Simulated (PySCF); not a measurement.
## What settings do to a single point of [Hg(H2O)2]2+

The sound run of [Hg(H2O)2]2+ (singlet) uses PySCF 2.14.0, RKS PBE, Hg def2-SVP with ECP60, O def2-SVP, H def2-SVP; non-relativistic Hamiltonian with scalar-relativistic core potentials where named; density fitting; no spin-orbit coupling, grid (50, 194), threshold 1e-8 Eh and 55 cycles, at the relaxed geometry:

```xyz
7

Hg   -0.0296   -0.0178   -0.0006
O     0.0556   -0.0480    2.0694
H     0.4730    0.6964    2.5766
H    -0.6767   -0.4465    2.6078
O     0.0135    0.0119   -2.0717
H     0.4205   -0.7329   -2.5866
H    -0.7310    0.4083   -2.5947
```

There Hg1 has a Mulliken charge of 1.11 e and the dipole about the centre of mass is 1.11 D. Each run below changes one thing and starts from free metal ions and neutral atoms unless it says otherwise; with 55 cycles, smearing, a level shift and second-order steps follow where DIIS fails, and their cycles count. Energy shifts count from the sound run.

```json
{"change": "cycle limit 3", "outcome": "not converged", "cycles": "3", "energy shift (eV)": "–", "largest force component (eV/Å)": "–", "charge on Hg1 (e)": "–", "dipole about the centre of mass (D)": "–"}
{"change": "spin (2S) set to 8, limit 86 cycles", "outcome": "not converged", "cycles": "39", "energy shift (eV)": "–", "largest force component (eV/Å)": "–", "charge on Hg1 (e)": "–", "dipole about the centre of mass (D)": "–"}
{"change": "grid (99, 590)", "outcome": "converged", "cycles": "9", "energy shift (eV)": "0.0004", "largest force component (eV/Å)": "0.01", "charge on Hg1 (e)": "1.11", "dipole about the centre of mass (D)": "1.11"}
```

Q: One further run converged with energy shift (eV) 1.45, largest force component (eV/Å) 2.53, charge on Hg1 (e) 1.11, dipole about the centre of mass (D) 1.22. Which change was it?
A. start from a density of up to 30 smeared cycles (not counted)
B. all coordinates × 1.12
C. threshold 1e-05

A: B.

Q: And the other changes listed?

A: 
| change | outcome | cycles | energy shift (eV) | largest force component (eV/Å) | charge on Hg1 (e) | dipole about the centre of mass (D) |
| --- | --- | --- | --- | --- | --- | --- |
| threshold 1e-05 | converged | 7 | 0.0000 | 0.00 | 1.11 | 1.11 |
| start from a density of up to 30 smeared cycles (not counted) | converged | 8 | 0.0000 | 0.00 | 1.11 | 1.11 |

Forces carry noise of the integration grid, about 0.01 to 0.03 eV/Å.

Run times: 8 timed runs behind this (inputs of 7 atoms; 2 unconverged or failed) lasted 0.7 to 11 s of wall time each (median 4.7 s), on 2 threads of Arm Neoverse V1. The hosts were shared with other jobs, which can slow a run.
